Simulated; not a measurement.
All-electron atom: the seaborgium ion Sg2+ in [Rn] 5f13 6d4 7s0.5 7p0.5 (fractional occupations, a model configuration). All-electron calculation, Dirac Kohn-Sham, PBEsol, spin-unpolarised, spherical densities, point nucleus; open shells fill j = l - 1/2 first. Program: a radial shooting solver on a logarithmic mesh with Libxc functionals.

Spin-orbit splittings of the eigenvalues, e(l+1/2) - e(l-1/2), with zeta = 2 splitting/(2l+1) and mean radii in bohr:

| shell | occ. | splitting (eV) | zeta (eV) | <r> j=l-1/2 | <r> j=l+1/2 |
|---|---|---|---|---|---|
| 2p | 6 | 7992 | 5328 | 0.03520 | 0.04758 |
| 3p | 6 | 1909 | 1272 | 0.1092 | 0.1313 |
| 3d | 10 | 346.6 | 138.6 | 0.1122 | 0.1184 |
| 4p | 6 | 531.7 | 354.5 | 0.2487 | 0.2899 |
| 4d | 10 | 90.25 | 36.10 | 0.2821 | 0.2934 |
| 4f | 14 | 25.90 | 7.401 | 0.2738 | 0.2791 |
| 5p | 6 | 145.5 | 97.03 | 0.5173 | 0.6011 |
| 5d | 10 | 21.14 | 8.455 | 0.6453 | 0.6720 |
| 5f | 13 | 3.823 | 1.092 | 0.8383 | 0.8603 |
| 6p | 6 | 26.37 | 17.58 | 1.166 | 1.412 |
| 6d | 4 | 1.917 | 0.7667 | 1.929 | 2.046 |
| 7p | 0.5 | 3.230 | 2.154 | 3.069 | 3.657 |

The calculation behind this took 0.54 s (wall time) on one thread (processor not recorded).
